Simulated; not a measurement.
Species: disilicon carbide, CSi₂ (charge 0, singlet). SMILES: [Si]=C=[Si]
Coordinates optimised at B3LYP-D3(BJ)/def2-TZVP:
```xyz
3

Si     0.1151     0.0000    -1.5581
C     -0.5372     0.0000     0.0000
Si     0.1151     0.0000     1.5581
```

Give the harmonic wavenumbers at B3LYP-D3(BJ)/def2-TZVP (finite differences of forces, unscaled).

76, 747, 1321 cm⁻¹. Zero-point energy 3.1 kcal/mol.

From these and the geometry, give the ideal-gas thermochemistry at 298.15 K and 1 atm (rigid rotor, harmonic oscillator).

Point group C2v, rotational symmetry number 2. Rotational constants 120, 3.706, 3.595 GHz. S(trans) 38.58, S(rot) 21.45, S(vib) 4.27, S(elec, spin only) 0.00, S 64.3 cal/(mol K). H(298) - H(0) 2.93 kcal/mol; G - E(el) -13.2 kcal/mol.
